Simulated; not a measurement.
`B[SiH2][SiH](N)F` + `NB([SiH3])C[SiH3]` → `BCB(N)[SiH3]` + `N[SiH](F)[SiH2][SiH3]`  (redistribution)

Gas-phase electronic energies from the program, PBE0-D4/def2-TZVP geometries. CCSD(T)/CBS is the MP2 limit (def2-TZVPP, def2-QZVPP) plus CCSD(T) − MP2 in def2-TZVPP, frozen cores. Functionals use def2-TZVPP. B3LYP here is the variant with VWN-RPA as its local correlation; programs differ in this. Each species was taken in one conformer, which may not be the lowest.

Question: Is it downhill or uphill in electronic energy at CCSD(T)/CBS, and by how much? (Best estimate.)

Answer: The calculation gave: Downhill: ΔE = -31.9 kJ/mol.

Question: What do these levels give: PBE-D4, r2SCAN-D4, PBE, r2SCAN, PBE0, B3LYP, MP2/def2-TZVPP, CCSD/def2-TZVPP, CCSD(T)/def2-TZVPP, HF/def2-QZVPP, HF/CBS(def2), MP2/CBS(def2)? (An estimate is asked.)

Answer: the program gave: PBE-D4 -37.0, r2SCAN-D4 -34.5, PBE -38.2, r2SCAN -34.8, PBE0 -37.5, B3LYP -33.9, MP2/def2-TZVPP -32.1, CCSD/def2-TZVPP -31.1, CCSD(T)/def2-TZVPP -32.0, HF/def2-QZVPP -28.4, HF/CBS(def2) -28.4, MP2/CBS(def2) -32.0 kJ/mol.

Largest T1 diagnostic among the species: 0.014.

In def2-TZVPP, CCSD(T) changes the Hartree–Fock value by −3.4 kJ/mol (the triples alone add −0.9 kJ/mol) and MP2 changes it by −3.5 kJ/mol.

Wall times of runs on species here (12 to 15 atoms): PBE-D4/def2-TZVPP single point (4 runs), 1.6 to 3.7 s each; PBE0-D4/def2-TZVP vibrational analysis (2 runs), 2.3 to 4.3 min each. They ran on 4 threads of various AMD EPYC and Intel Xeon processors. The hosts were shared with other jobs. The program was a development build.
